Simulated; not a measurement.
Consider the ligand exchange at a B–F bond: `CBF` + `O=CO` → `CBOC=O` + H–F.

Computed with an electronic-structure code on PBE0-D4/def2-TZVP structures; ΔE is electronic, products minus reactants. CCSD(T)/CBS is the MP2 limit (def2-TZVPP, def2-QZVPP) plus CCSD(T) − MP2 in def2-TZVPP, frozen cores. This one scheme is used for every species. DFT in def2-TZVPP. B3LYP here is the variant with VWN-RPA as its local correlation; programs differ in this. One conformer a species, not always the lowest.

```csv
level,ΔE (kJ/mol),difference from CCSD(T)/CBS
LDA (SPW92),45.2,10.0
PBE-QIDH,41.6,6.4
PBE,49.7,14.5
PBE0,46.4,11.2
B3LYP,49.8,14.6
CAM-B3LYP,49.0,13.8
CCSD/def2-SVP,50.6,15.4
SCS-MP2/def2-TZVPP,39.6,4.4
CCSD(T)/def2-TZVPP,38.5,3.3
MP2/def2-QZVPP,34.8,-0.4
CCSD(T)/CBS,35.2,0
```

Largest T1 diagnostic among the species: 0.016.

In def2-TZVPP, CCSD(T) changes the Hartree–Fock value by −10.8 kJ/mol (the triples alone add −1.2 kJ/mol) and MP2 changes it by −12.4 kJ/mol. From BLYP to BHLYP (50 % exact exchange), in def2-TZVPP and without D4, ΔE moves by −5.6 kJ/mol.

CCSD(T)/CBS has its own doubt, a few kJ/mol and more with outer-core shells, so smaller differences from it don't rank the levels.

Wall-clock times of runs on species here (2 to 10 atoms): CCSD(T)/def2-SVP single point (4 runs), 0.15 to 4.2 s each; PBE0-D4/def2-TZVP vibrational analysis (4 runs), 1.2 s to 1.9 min each. They ran on 2 threads of various AMD EPYC and Intel Xeon processors (where recorded). Some hosts were shared, and the program was a development build.
